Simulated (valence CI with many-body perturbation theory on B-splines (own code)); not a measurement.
**Questions on Rn²⁰⁺**

Computed by valence CI with perturbative core correlation (CI+MBPT): six valence electrons over a frozen Dirac-Fock core [Kr] 4d10 4f14, a basis of 9 s, 9 p, 8 d, 6 f, 3 g, 1 h functions for each j, with the one-electron correlation potential Σ1 (screened to all orders), the two-electron term Σ2, the three-electron term Σ3, Breit, model QED; selected single and double excitations, second order for the rest, scaled by the run's own slope (own B-spline code, finite nucleus).

No measured levels were compared; by estimate levels hold to about 250 cm⁻¹ or 0.2 % of their energy and the worst to 1 %, as in measured heavy ions of charge 2 to 7; those with d or f electrons hold less well. The list stops below the first excitations out of the core.

Levels are named by their leading jj configuration (3d3/2^4 stands for four electrons in 3d with j = 3/2), which in mixed levels can hold well under half, so a name can repeat and another be missing.

Rates and lifetimes use the calculated energies. Strong lines usually hold to 10 to 20 %, long lifetimes can be off by a factor of two.

Task: What is the ground level?

Result: (5s^2 5p1/2^2 5p3/2^2) J=2, composition 70 % 5s2 5p4 3P + 29 % 5s2 5p4 1D, g = 1.350.

Task: What are the static dipole polarisabilities of the lowest levels?

Result: (5s^2 5p1/2^2 5p3/2^2) J=2 0.316 (tensor 0.0015); (5s^2 5p1/2^2 5p3/2^2) J=0 0.317; (5s^2 5p1/2 5p3/2^3) J=1 0.348 (tensor -0.0048) bohr³, of which the core gives 0.0526.

Task: How well does LS coupling describe the low levels?

Result: Among the lowest 9 levels the leading LS term, summed over configurations, holds 56 % on average. For single configurations the figures are 56 % in LS and 96 % in jj coupling. Terms mix most in the J = 3 level at 680900 cm⁻¹, where the leading one holds 28 %.

Task: What is the ionisation energy?

Result: 532.19 eV; NIST lists 550 ± 30 eV (theoretical).

Task: Name the longest-lived excited levels whose lifetime is computed, and their main decay.

Result: (5s^2 5p1/2^2 5p3/2^2) J=0 at 37103 cm⁻¹ lives 358 ms, mostly by E2 to (5s^2 5p1/2^2 5p3/2^2) J=2; (5s^2 5p1/2 5p3/2^3) J=2 at 339300 cm⁻¹ lives 2.65 μs, mostly by M1 to (5s^2 5p1/2^2 5p3/2^2) J=2.

Run time: the run behind this took 8 min (wall time) on one thread of Intel Xeon at 2.3 GHz. The host was shared with other jobs.
